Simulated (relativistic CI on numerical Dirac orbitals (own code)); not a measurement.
# Inner-shell lines of No86+

These numbers are calculated, not measured: Dirac-Coulomb-Breit CI, orbitals from a KLI potential per configuration, model QED (radiative potential, 1s self-energy scaled to tabulated hydrogen-like ionisation energies), valence Slater integrals scaled by 0.9 (own radial code, finite nucleus).

Configurations in the expansion (outside the closed core 1s2 2s2): 2p⁶3s²3p⁴, 2p⁵3s²3p⁴3d, 2p⁵3s²3p⁴4s, 2p⁵3s²3p⁴4d, 2p⁵3s3p⁵3d, 2p⁵3s3p⁵4d, 2p⁵3s3p⁵4s. Levels of other configurations are missing.

The table holds the strongest lines. The upper levels have an inner-shell vacancy. Auger decay, open to those above the ionisation limit, is not computed, and radiative decays to configurations outside the model are missing too. Absolute energies can be off by a few tenths of a per cent, and at this charge the scaling can make term splittings too narrow, so close lines can change order. LS names give the leading component, which can be well under half, for lower levels too. Brackets number the levels in order of energy.

```csv
E (eV),Upper,Lower,A (s⁻¹),gA (s⁻¹)
17971.3,2p⁵3s²3p⁴3d ³D°3 [32],2p⁶3s²3p⁴ ³P2 [1],3.47e+15,2.43e+16
17994.9,2p⁵3s²3p⁴3d ¹F°3 [109],2p⁶3s²3p⁴ ¹D2 [4],5.10e+15,3.57e+16
17998.1,2p⁵3s²3p⁴3d ³P°2 [106],2p⁶3s²3p⁴ ³P1 [3],6.38e+15,3.19e+16
17998.3,2p⁵3s²3p⁴3d ³D°3 [38],2p⁶3s²3p⁴ ³P2 [1],3.13e+15,2.19e+16
18003.3,2p⁵3s²3p⁴3d ¹P°1 [43],2p⁶3s²3p⁴ ¹S0 [2],9.05e+15,2.72e+16
18010.6,2p⁵3s²3p⁴3d ³P°2 [40],2p⁶3s²3p⁴ ³P2 [1],8.48e+15,4.24e+16
18015.2,2p⁵3s²3p⁴3d ³S°1 [41],2p⁶3s²3p⁴ ³P2 [1],8.65e+15,2.60e+16
18015.7,2p⁵3s²3p⁴3d ¹D°2 [115],2p⁶3s²3p⁴ ¹D2 [4],6.22e+15,3.11e+16
18019.3,2p⁵3s²3p⁴3d ³S°1 [113],2p⁶3s²3p⁴ ³P1 [3],8.42e+15,2.53e+16
18028.3,2p⁵3s²3p⁴3d ³P°1 [119],2p⁶3s²3p⁴ ¹D2 [4],5.83e+15,1.75e+16
18029.8,2p⁵3s²3p⁴3d ³D°1 [175],2p⁶3s²3p⁴ ³P0 [5],9.94e+15,2.98e+16
18030.4,2p⁵3s²3p⁴3d ¹D°2 [121],2p⁶3s²3p⁴ ¹D2 [4],2.00e+15,9.98e+15
18040.3,2p⁵3s²3p⁴3d ³F°3 [123],2p⁶3s²3p⁴ ¹D2 [4],3.81e+15,2.67e+16
18043.7,2p⁵3s²3p⁴3d ³D°3 [44],2p⁶3s²3p⁴ ³P2 [1],2.28e+15,1.60e+16
18047.5,2p⁵3s²3p⁴3d ³P°2 [122],2p⁶3s²3p⁴ ³P1 [3],1.85e+15,9.26e+15
23359.1,2p⁵3s²3p⁴4d ³D°3 [231],2p⁶3s²3p⁴ ³P2 [1],1.75e+15,1.23e+16
23363.7,2p⁵3s²3p⁴4d ³P°2 [232],2p⁶3s²3p⁴ ³P2 [1],2.52e+15,1.26e+16
23366.1,2p⁵3s²3p⁴4d ³P°1 [233],2p⁶3s²3p⁴ ³P2 [1],2.98e+15,8.95e+15
23370.8,2p⁵3s²3p⁴4d ¹P°1 [237],2p⁶3s²3p⁴ ¹S0 [2],2.44e+15,7.32e+15
23424.4,2p⁵3s²3p⁴4d ¹F°3 [342],2p⁶3s²3p⁴ ¹D2 [4],1.64e+15,1.15e+16
23425.3,2p⁵3s²3p⁴4d ¹D°2 [343],2p⁶3s²3p⁴ ¹D2 [4],1.75e+15,8.76e+15
23431.2,2p⁵3s²3p⁴4d ³D°3 [240],2p⁶3s²3p⁴ ³P2 [1],1.16e+15,8.13e+15
23437.3,2p⁵3s²3p⁴4d ³D°1 [477],2p⁶3s²3p⁴ ³P0 [5],3.11e+15,9.33e+15
24138.6,2p⁵3s²3p⁴3d ³D°2 [408],2p⁶3s²3p⁴ ¹D2 [4],1.59e+15,7.97e+15
24142.3,2p⁵3s²3p⁴3d ³P°1 [261],2p⁶3s²3p⁴ ³P2 [1],6.42e+15,1.92e+16
24142.4,2p⁵3s²3p⁴3d ³P°2 [262],2p⁶3s²3p⁴ ³P2 [1],5.67e+15,2.83e+16
24143.2,2p⁵3s²3p⁴3d ³G°3 [409],2p⁶3s²3p⁴ ¹D2 [4],5.36e+15,3.75e+16
24144.1,2p⁵3s²3p⁴3d ³D°1 [407],2p⁶3s²3p⁴ ³P1 [3],4.24e+15,1.27e+16
24146.9,2p⁵3s²3p⁴3d ³D°3 [263],2p⁶3s²3p⁴ ³P2 [1],6.94e+15,4.86e+16
24147.7,2p⁵3s²3p⁴3d ³D°1 [265],2p⁶3s²3p⁴ ¹S0 [2],6.56e+15,1.97e+16
24150.2,2p⁵3s²3p⁴3d ³D°2 [408],2p⁶3s²3p⁴ ³P1 [3],4.14e+15,2.07e+16
24170.5,2p⁵3s²3p⁴3d ³P°1 [410],2p⁶3s²3p⁴ ¹D2 [4],4.99e+15,1.50e+16
24171.4,2p⁵3s²3p⁴3d ³P°2 [411],2p⁶3s²3p⁴ ¹D2 [4],4.52e+15,2.26e+16
24183.0,2p⁵3s²3p⁴3d ³P°2 [411],2p⁶3s²3p⁴ ³P1 [3],2.34e+15,1.17e+16
24208.7,2p⁵3s²3p⁴3d ³F°3 [413],2p⁶3s²3p⁴ ¹D2 [4],1.57e+15,1.10e+16
```

Timing: the calculation behind this took 1.7 s on one thread (processor not recorded).
